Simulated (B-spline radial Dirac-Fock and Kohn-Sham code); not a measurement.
Magnetic form factor of the 3d shell of Ra⁶⁸⁺

System: Ra⁶⁸⁺, [Ar] 3d2.

Input file task.json (cfg lists n, l and occupation; rrms is the nuclear radius in fm):

```json
{"items": [{
  "Z": 88,
  "q": 68,
  "cfg": [[1, 0, 2], [2, 0, 2], [2, 1, 6], [3, 0, 2], [3, 1, 6], [3, 2, 2]],
  "A": 226,
  "rrms": 5.7211,
  "do": ["scatter"],
  "s": [0.0, 0.08, 0.1, 0.13, 0.16, 0.19, 0.24, 0.29, 0.36, 0.44, 0.54, 0.67, 0.82, 1.01, 1.25, 1.54, 1.89, 2.33, 2.87, 3.53, 4.34, 5.35, 6.58],
  "pz": [0, 0.1, 0.2, 0.3, 0.4, 0.5, 0.6, 0.8, 1.0, 1.2, 1.4, 1.6, 1.8, 2.0, 2.5, 3.0, 4.0, 5.0, 7.0, 10.0, 15.0, 20.0, 30.0, 40.0, 60.0, 100.0],
  "hv_scatter": [1000, 8047.8, 10000, 17479.3, 30000, 50000, 100000, 1000000]
}]}
```

Command: `python xray_run.py task.json out`

Calculated with an atomic code on a B-spline grid, using Dirac-Fock densities. ⟨j_K⟩ is the integral of the 3d radial density with the spherical Bessel function j_K(4πsr), s = sin θ/λ.

```csv
s (Å⁻¹),⟨j0⟩,⟨j2⟩,⟨j4⟩
0,1.0000,0.0000,0.0000
0.08,0.9990,0.0004,0.0000
0.1,0.9985,0.0006,0.0000
0.13,0.9974,0.0010,0.0000
0.16,0.9961,0.0016,0.0000
0.19,0.9945,0.0022,0.0000
0.24,0.9912,0.0035,0.0000
0.29,0.9871,0.0051,0.0000
0.36,0.9803,0.0079,0.0000
0.44,0.9706,0.0117,0.0001
0.54,0.9561,0.0174,0.0001
0.67,0.9332,0.0263,0.0003
0.82,0.9017,0.0385,0.0006
1.01,0.8547,0.0562,0.0014
1.25,0.7861,0.0812,0.0031
1.54,0.6937,0.1131,0.0066
```

Radial moments of the shell: ⟨r²⟩ = 0.02088, ⟨r⁴⟩ = 0.0007253, ⟨r⁶⟩ = 3.779e-05 in powers of bohr.
